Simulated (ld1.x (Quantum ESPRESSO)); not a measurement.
**Configuration tests for Bk (TM)**

* Element: Bk (Z = 97)
* Generator: ld1.x (Quantum ESPRESSO) 7.5
* Type: norm-conserving Troullier–Martins (Kleinman–Bylander form)
* Functional: LDA (PZ)
* Relativity: scalar-relativistic
* Frozen core: [Xe] 4f14 5d10
* Valence charge: 19
* Reference configuration: 5f8 6s2 6p6 6d1 7s2 7p0
* Partial waves: 6s (bound): rc 1.75 bohr; 6d (bound): rc 3.15 bohr; 5f (bound): rc 1.50 bohr; 6p (bound): rc 2.05 bohr
* Local potential: the p channel
* Core correction: a·sin(br)/r model core, default radius (core density twice the valence density)

Occupied shells without a wave of their own: 7s. They enter only through the test configuration that unscreens the potential, and ld1.x also counts them in the model core charge.

Energies are relative to the spin-unpolarised reference configuration 5f8 6s2 6p6 6d1 7s2 7p0; without spin polarisation the order of configurations can differ from experiment. Spin-polarised rows fill each open shell by Hund’s rule, majority spin first. Not all tests gave a result: 1 of 9 tests not solved or not reliable. Left out of the table: 5f9 6s2 6p6 6d0 7s0 7p2 (solver errors, printed error -2522 eV).

ld1.x takes every shell without a wave as core, so the model core holds the 7s electrons as well and exchange and correlation see them twice. This cancels in the reference configuration, but the file is broken for other ones, and its errors say nothing about a proper core correction.

```tsv
valence configuration	charge	ΔE all-electron (eV)	error AE − PS (meV)
5f9 6s2 6p6 6d0 7s2 7p0	0	-4.162	-43
5f9 6s2 6p6 6d0 7s1 7p0	+1	2.627	-812
5f9 6s2 6p6 6d0 7s0 7p0	+2	15.070	-2286
5f9 6s2 6p6 6d0 7s1.5 7p0	+0.5	-1.445	-356
5f9 6s2 6p6 6d1 7s0 7p0	+1	5.416	-1331
5f8 6s2 6p6 6d0 7s2 7p0	+1	5.342	-88
5f8 6s2 6p6 6d1 7s2 7p0 (spin-polarised)	0	-5.083	+472
5f9 6s2 6p6 6d0 7s2 7p0 (spin-polarised)	0	-7.217	+254
```

Levels in the configuration 5f8 6s2 6p6 6d1 7s2 7p0 (spin-polarised):

```json
{"level": "5f up", "all-electron (eV)": "-8.839", "pseudo (eV)": "-8.946"}
{"level": "6s up", "all-electron (eV)": "-59.405", "pseudo (eV)": "-59.497"}
{"level": "6p up", "all-electron (eV)": "-27.534", "pseudo (eV)": "-27.611"}
{"level": "6d up", "all-electron (eV)": "-2.435", "pseudo (eV)": "-2.424"}
{"level": "7s up", "all-electron (eV)": "-5.015", "pseudo (eV)": "-5.617"}
{"level": "5f down", "all-electron (eV)": "-5.604", "pseudo (eV)": "-5.394"}
{"level": "6s down", "all-electron (eV)": "-56.331", "pseudo (eV)": "-56.159"}
{"level": "6p down", "all-electron (eV)": "-25.175", "pseudo (eV)": "-25.058"}
{"level": "7s down", "all-electron (eV)": "-4.389", "pseudo (eV)": "-4.936"}
```

The potential misses its own reference levels by up to 0.6 eV.

Run time: the run behind this took 4.9 s of wall time on one thread (processor not recorded).
